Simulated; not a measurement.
Correlation energies from several functionals, in hartree. Species: Lu+ [Xe] 4f14 6s2; Gd3+ [Xe] 4f7. Method: non-relativistic Kohn-Sham, LDA (Slater exchange, Perdew-Wang correlation), spin-polarised, spherical densities, point nucleus; computed with a radial shooting solver on a logarithmic mesh with Libxc functionals. Every spin shell is full or empty, so the densities are truly spherical. Functionals are evaluated on that one density, not self-consistently.

| functional | Lu+ | Gd3+ |
|---|---|---|
| PW92 | -7.1835 | -6.1720 |
| PZ | -7.1877 | -6.1647 |
| PBE | -4.1648 | -3.5186 |
| LYP | -3.7673 | -3.2253 |
| P86 | -4.6957 | -3.9711 |
| PW91 | -4.4774 | -3.7945 |
| AM05 | -6.7482 | -5.7849 |
| OP (B88) | -3.6786 | -3.1525 |
| TPSS | -4.1654 | -3.5197 |
| revTPSS | -4.2046 | -3.5534 |
| SCAN | -4.2356 | -3.5461 |
| B95 | -5.1759 | -4.3614 |

Of two timed runs behind this, the shorter needed 0.17 s of wall time and the longer 0.21 s, on one thread (processor not recorded).
